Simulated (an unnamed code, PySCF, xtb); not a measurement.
Stretching the In1–H2 bond in H5InSi (SMILES [SiH3][InH2]) (multiplicity 1 held, fragments rigid). Energies count from the point at 1.738 Å.
Geometry at that point (charge 0, multiplicity 1):
```xyz
7

In    -0.32667    -0.55207     0.06666
H      0.14658    -1.70442     1.27819
H     -1.69917    -0.94454    -0.92206
Si     0.98425     1.66634    -0.20679
H      0.75722     2.53070     0.98115
H      0.57859     2.43361    -1.41050
H      2.44423     1.40738    -0.29782
```

R- and RO- levels are restricted; in cc, def2 and unpolarised 6-31G sets they are followed outwards from rest. Unrestricted levels (U-) break spin symmetry where that is lower. Active spaces are followed from a long bond inwards. Levels need not reach the same state.

Frozen-core correlation. Filled d and f shells under p-block atoms count as core. Rows in 3-21G carry no dispersion term and start afresh at each structure; the Pople sets are all-electron and without relativity.

Run with the unnamed code (Gaussian basis) for Hartree–Fock, density functionals and correlated methods; PySCF for 3-21G rows; xtb for the GFN methods. Values without a source in brackets are computed. In def2 rows elements past Kr take small-core potentials, without spin–orbit coupling. The GFN methods have no spin term and hold the electronic entropy of 300 K.

```csv
level,energy at R = 5.561 Å (kJ/mol)
GFN2-xTB,308.1
R-HF/3-21G,631.6
R-r2SCAN/def2-TZVPP,419.7
U-B3LYP/def2-TZVPP,298.9
R-wB97X-V/def2-TZVPP,(withheld)
R-CCSD/def2-TZVPP,338.9
"SC-NEVPT2 on CASSCF(2,2)/def2-TZVPP",(withheld)
"FIC-MRCISD on CASSCF(2,2)/def2-TZVPP",301.1
"FIC-MRCISD+Q on CASSCF(2,2)/def2-TZVPP",304.3
```

At this distance restricted CCSD ends too high, above both multireference CI rows; this is a failure of the method on a closed-shell reference, and its value is not the bond's true energy.

Q: Some entries are withheld; supply them.

A: 
- R-wB97X-V/def2-TZVPP, energy at R = 5.561 Å (kJ/mol): 556.3
- SC-NEVPT2 on CASSCF(2,2)/def2-TZVPP, energy at R = 5.561 Å (kJ/mol): 290.9

Doubts at one or more of the structures used: a restricted determinant that unrestricted orbitals would lower (R-HF/3-21G, R-r2SCAN/def2-TZVPP, R-wB97X-V/def2-TZVPP, R-CCSD/def2-TZVPP); a spin-contaminated determinant (U-B3LYP/def2-TZVPP); other coupled-cluster roots lie near (R-CCSD/def2-TZVPP); T1 above 0.05 (R-CCSD/def2-TZVPP).

The unnamed code is a first-principles code.
